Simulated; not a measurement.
Species: the californium ion Cf59+. Configuration: [Kr] 4d3 (the NIST ground configuration).

Calculated with a radial shooting solver on a logarithmic mesh with Libxc functionals: scalar-relativistic Kohn-Sham, r2SCAN, spin-polarised, spherical densities, finite nucleus; open shells are filled with parallel spins first (spin-orbit coupling, left out, can overturn this in heavy ions); meta-GGA in the generalised Kohn-Sham scheme; Fermi nuclear charge, rms radius 5.84 fm (estimated from 0.836 A^(1/3) + 0.57 fm).

Energy parts (eV):
part                       energy
total                  -820005.98
kinetic                1006442.91
electron-nucleus      -1963256.20
Hartree                 147439.80
exchange-correlation    -10632.48

Orbitals (lengths in bohr, moments of r in powers of bohr):
orbital  occ.  eigenvalue (eV)      <r^2>
1s up       1        -139015.4  0.0002180
1s down     1        -139015.4  0.0002180
2s up       1        -29408.65   0.003221
2s down     1        -29401.14   0.003221
2p up       3        -24492.32   0.002985
2p down     3        -24485.83   0.002984
3s up       1        -9978.764    0.02019
3s down     1        -9976.659    0.02018
3p up       3        -8616.709    0.02202
3p down     3        -8614.052    0.02199
3d up       5        -7579.655    0.01826
3d down     5        -7574.021    0.01825
4s up       1        -4671.131    0.08027
4s down     1        -4653.307    0.08034
4p up       3        -4173.020    0.09007
4p down     3        -4155.541    0.09020
4d up       3        -3757.017    0.08965
4d down     0        -3739.253    0.08973
5s up       0        -2668.657     0.2316
5s down     0        -2654.840     0.2319
5p up       0        -2440.989     0.2602
5p down     0        -2426.395     0.2611

The highest occupied level is 4d up at -3757.0 eV. Summed over all electrons, <r^2> = 1.350 bohr^2, which gives a Langevin (diamagnetic) susceptibility term of -1.07 x 10^-6 cm^3/mol.

Time and hardware: the calculation behind this took 0.16 s of wall time on one thread (processor not recorded).
